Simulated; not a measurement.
Results of a calculation; reference values are marked as such.
Q: Db2+, 103 electrons, occupied as [Rn] 5f14 6d2 7s1. Level of theory: Dirac Kohn-Sham, BLYP, spin-unpolarised, spherical densities, point nucleus; open shells fill j = l - 1/2 first (a radial shooting solver on a logarithmic mesh with Libxc functionals).

Spin-orbit splittings of the eigenvalues, e(l+1/2) - e(l-1/2), with zeta = 2 splitting/(2l+1) and mean radii in bohr:

| shell | occ. | splitting (eV) | zeta (eV) | <r> j=l-1/2 | <r> j=l+1/2 |
|---|---|---|---|---|---|
| 2p | 6 | ? | ? | 0.03589 | 0.04810 |
| 3p | 6 | 1810 | 1207 | 0.1110 | 0.1328 |
| 3d | 10 | 331.9 | 132.7 | 0.1136 | 0.1197 |
| 4p | 6 | 502.0 | 334.7 | 0.2530 | 0.2937 |
| 4d | 10 | 85.88 | 34.35 | 0.2862 | 0.2975 |
| 4f | 14 | 24.52 | 7.007 | 0.2782 | 0.2835 |
| 5p | 6 | 135.8 | 90.56 | 0.5281 | 0.6119 |
| 5d | 10 | 19.71 | 7.883 | 0.6599 | 0.6873 |
| 5f | 14 | 3.334 | 0.9527 | 0.8879 | 0.9143 |
| 6p | 6 | 22.86 | 15.24 | 1.218 | 1.481 |
| 6d | 2 | 1.456 | 0.5825 | 2.115 | 2.247 |
| 7p | 0 | 2.690 | 1.793 | 3.287 | 3.873 |

Estimate the 2p splitting.

A: 7595 eV (zeta = 5063 eV).

The calculation behind this took 0.27 s of wall time on one thread (processor not recorded).
